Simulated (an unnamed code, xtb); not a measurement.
One start relaxed at several levels (xtb for GFN2-xTB, else the unnamed code in def2-TZVP with def2 ECPs; the unnamed code runs unrestricted): I3Si (intended: SMILES I[Si](I)I), all coordinates scaled by 0.88.

```xyz
4

I      1.2040    -1.5675     0.6804
Si     0.1828     0.3633     0.4403
I      0.6160     1.0496    -1.5948
I     -2.0029     0.1546     0.4741
```
Charge 0, spin multiplicity 2.

Bonds are judged by distance (1.2 times the sum of covalent radii, 1.32 for bridging hydrogen, 1.5 where pieces are held stiffly; atoms across a flat four-ring of two O, N, S or halogen bridges, and doubly bridged s-block atoms, are not joined).

The multiplicity alone is fixed; the levels may sit in different spatial states.

| level | first stationary point | lowering from it (kcal/mol) | final structure | point group | I–Si bonds (Å) | lowest mode (cm⁻¹) | rough cost (core-s, shared machine) |
|---|---|---|---|---|---|---|---|
| GFN2-xTB | minimum | 0.0 | same bonds | C3v | 2.494 | 60 | - |
| PBE | minimum | 0.0 | same bonds | C3v | 2.473 | 64 | 200 |
| PBE0 | minimum | 0.0 | same bonds | C3v | 2.445 | 68 | 500 |

Spin–orbit coupling is left out, which matters for heavy atoms.
GFN2-xTB: This xTB method has no spin polarisation; the multiplicity only sets the occupations.
PBE: At the end point <S²> = 0.75.
PBE0: At the end point <S²> = 0.76.
